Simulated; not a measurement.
`F[SiH](F)[AlH2]` + `[F][Al]([F])[SH]` → `[F][Al]([F])[S][AlH2]` + `F[SiH2]F`  (cleavage of the Al–Si bond)

Gas-phase electronic energies from the program, PBE0-D4/def2-TZVP geometries. CCSD(T)/CBS adds triple-zeta CCSD(T) − MP2 to the extrapolated MP2 energy (def2 sets, frozen cores). This one scheme is used for every species. Functionals use def2-TZVPP. B3LYP here is the variant with VWN-RPA as its local correlation; programs differ in this. HSE06 is defined as in plane-wave codes. One conformer a species, not always the lowest. Close contacts that the SMILES don't draw, and that count in the energies: Al···F 1.99 Å in `[F][Al]([F])[S][AlH2]`.

```tsv
level	ΔE (eV)
revPBE-D4	-1.49
B3LYP-D4	-1.59
PBE	-1.52
r2SCANh	-1.77
HSE06	-1.61
HF/def2-SVP	-1.78
CCSD(T)/def2-SVP	-1.91
CCSD/def2-TZVPP	-1.69
```

What does CCSD(T)/CBS give? (An estimate is asked.)

The calculation gave: -1.74 eV. The listed levels differ from it by 0.25, 0.15, 0.22, -0.03, 0.13, -0.04, -0.17, 0.05 eV.

Largest T1 diagnostic among the species: 0.012.

From BLYP to BHLYP (50 % exact exchange), in def2-TZVPP and without D4, ΔE moves by −0.20 eV. At CCSD(T), def2-SVP lies −0.17 eV from the extrapolated value and def2-TZVPP +0.02 eV.

CCSD(T)/CBS has its own doubt, a few kJ/mol and more with outer-core shells, so smaller differences from it don't rank the levels.

Wall times of runs on species here (5 to 7 atoms): revPBE-D4/def2-TZVPP single point (4 runs), 0.45 to 6 s each; PBE0-D4/def2-TZVP vibrational analysis (4 runs), 4.1 s to 3.3 min each. They ran on 2 to 4 threads of various Arm Neoverse and Intel Xeon processors (where recorded). Some hosts were shared with other jobs. The program was a development build.
